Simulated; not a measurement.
Reaction (formal exchange of groups at the Al–C bond): `[CH3][Al]([OH])[C](=N)Cl` + `[AlH2][Br]` → `[CH3][Al]([OH])[AlH2]` + `N=C(Cl)Br`

Computed with an electronic-structure code on PBE0-D4/def2-TZVP structures; ΔE is electronic, products minus reactants. CBS: MP2 limit from def2 TZ/QZ plus the TZ coupled-cluster correction, frozen cores. DFT in def2-TZVPP. B3LYP here is the variant with VWN-RPA as its local correlation; programs differ in this. HSE06 is defined as in plane-wave codes. For Br outer-core shells are correlated without core-valence functions, which leaves a few kJ/mol of doubt a bond. Scalar relativity is left out up to krypton. Each species was taken in one conformer, which may not be the lowest.

```
             level  ΔE (kJ/mol)  difference from CCSD(T)/CBS
       LDA (SPW92)        221.0                        -34.7
            PBE-D4        225.0                        -30.7
         revPBE-D4        224.0                        -31.7
           BLYP-D4        241.2                        -14.5
         r2SCAN-D4        251.2                         -4.5
            B97M-V        250.6                         -5.1
           PBE0-D4        237.1                        -18.6
        r2SCANh-D4        253.5                         -2.2
        r2SCAN0-D4        256.6                          0.9
          HSE06-D4        237.1                        -18.6
          BHLYP-D4        263.8                          8.1
      CAM-B3LYP-D4        255.7                          0.0
           ωB97X-V        248.9                         -6.8
           ωB97M-V        262.8                          7.1
            B2PLYP        254.5                         -1.2
          PBE-QIDH        249.9                         -5.8
               PBE        224.0                        -31.7
            revPBE        224.2                        -31.5
              BLYP        240.2                        -15.5
            r2SCAN        250.6                         -5.1
              PBE0        236.1                        -19.6
             B3LYP        249.1                         -6.6
           r2SCANh        252.9                         -2.8
           r2SCAN0        256.0                          0.3
             HSE06        236.1                        -19.6
           LC-ωPBE        244.6                        -11.1
RPA@PBE/def2-TZVPP        240.6                        -15.1
       HF/def2-SVP        288.2                         32.5
      MP2/def2-SVP        267.0                         11.3
     CCSD/def2-SVP        262.9                          7.2
  CCSD(T)/def2-SVP        258.9                          3.2
     HF/def2-TZVPP        276.4                         20.7
    MP2/def2-TZVPP        257.7                          2.0
SCS-MP2/def2-TZVPP        254.8                         -0.9
   CCSD/def2-TZVPP        253.3                         -2.4
    MP2/def2-QZVPP        260.8                          5.1
SCS-MP2/def2-QZVPP        258.4                          2.7
      HF/CBS(def2)        275.9                         20.2
     MP2/CBS(def2)        263.3                          7.6
    CCSD/CBS(def2)        258.9                          3.2
       CCSD(T)/CBS        255.7                            0
```

Largest T1 diagnostic among the species: 0.013.

At CCSD(T), def2-SVP lies +3.3 kJ/mol from the extrapolated value and def2-TZVPP −5.6 kJ/mol. In def2-TZVPP, CCSD(T) changes the Hartree–Fock value by −26.3 kJ/mol (the triples alone add −3.2 kJ/mol) and MP2 changes it by −18.7 kJ/mol. From r2SCAN to r2SCAN0 (25 % exact exchange), in def2-TZVPP and without D4, ΔE moves by +5.3 kJ/mol.

CCSD(T)/CBS has its own doubt, a few kJ/mol and more with outer-core shells, so smaller differences from it don't rank the levels.

Wall times of runs on species here (4 to 11 atoms): revPBE-D4/def2-TZVPP single point (4 runs), 1.5 to 2.9 s each; LC-wPBE/def2-TZVPP single point (3 runs), 2.5 to 3.7 s each; B3LYP-D4/def2-TZVPP single point (4 runs), 3.9 to 7 s each; r2SCANh-D4/def2-TZVPP single point (4 runs), 3.4 to 7.5 s each; wB97M-V/def2-TZVPP single point (4 runs), 6 to 16 s each; PBE0-D4/def2-TZVP vibrational analysis (4 runs), 37 s to 3.8 min each. They ran on 2 to 4 threads of AMD EPYC 7R13 or Arm Neoverse V1. The hosts were shared, so the times are rough. The program was a development build.
